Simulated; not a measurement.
Results of a calculation; reference values are marked as such.
The uranium ion U4+, 88 electrons, occupied as [Rn] 5f2 (the NIST ground configuration).

Code: a radial shooting solver on a logarithmic mesh with Libxc functionals. Model: Dirac Kohn-Sham, PBE, spin-unpolarised, spherical densities, finite nucleus; open shells fill j = l - 1/2 first; Fermi nuclear charge, rms radius 5.8571 fm.

Energy parts (eV):
total: -763615.51
kinetic: 933726.41
electron-nucleus: -1965896.54
Hartree: 281539.32
exchange-correlation: -12984.70

Orbitals (lengths in bohr, moments of r in powers of bohr; <r^-3> diverges for s and p1/2; r(90%) holds 90 % of the orbital's charge):
orbital  occ.  eigenvalue (eV)      <r>  <r^-3>      <r^2>  r(90%)
1s1/2       2        -115683.7  0.01366       -  0.0002621  0.0253
2s1/2       2        -21638.44  0.05656       -   0.003861  0.0895
2p1/2       2        -20889.22  0.04577       -   0.002657  0.0775
2p3/2       4        -17062.61  0.05599   35330   0.003822  0.0910
3s1/2       2        -5491.200   0.1472       -    0.02497   0.217
3p1/2       2        -5145.432   0.1382       -    0.02241   0.209
3p3/2       4        -4263.827   0.1566    8763    0.02853   0.235
3d3/2       4        -3707.776   0.1351    1559    0.02141   0.210
3d5/2       6        -3528.843   0.1405    1200    0.02304   0.217
4s1/2       2        -1427.640   0.3201       -     0.1158   0.459
4p1/2       2        -1270.859   0.3183       -     0.1155   0.462
4p3/2       4        -1041.017   0.3548    2311     0.1430   0.513
4d3/2       4        -789.0546   0.3516   385.5     0.1425   0.521
4d5/2       6        -746.7630   0.3626   288.7     0.1513   0.536
4f5/2       6        -415.7540   0.3520   71.18     0.1452   0.546
4f7/2       8        -404.7360   0.3574   66.61     0.1496   0.554
5s1/2       2        -346.6500   0.6678       -     0.4986   0.943
5p1/2       2        -285.6340   0.6945       -     0.5415   0.988
5p3/2       4        -231.2084   0.7729   545.5     0.6704    1.10
5d3/2       4        -141.2923   0.8650   75.31     0.8493    1.26
5d5/2       6        -133.1725   0.8926   55.68     0.9042    1.30
6s1/2       2         -83.6518    1.447       -      2.331    2.04
6p1/2       2         -65.3516    1.593       -      2.835    2.27
6p3/2       4         -55.4881    1.786   97.24      3.557    2.54
5f5/2       2         -39.9697    1.318   6.607      2.066    2.07
5f7/2       0         -38.9974    1.344   6.076      2.150    2.11

The highest occupied level is 5f5/2 at -39.970 eV. The electron density at the nucleus is 6.135e+06 e/bohr^3. For comparison, the ionisation energy in NIST's Atomic Spectra Database is 46 eV (theoretical). In exact Kohn-Sham theory the highest level is minus the ionisation energy, but local and semilocal functionals leave it too shallow, through self-interaction and a potential that decays too fast; potentials with the right tail come closer.

Beside tabulated values, note that spin-unpolarised runs miss the spin-polarisation part of the exchange energy of open shells.

The run behind this took 0.32 s (wall time) on one thread of Intel Xeon Platinum 8259CL. The host was shared with other jobs, which can slow a run.
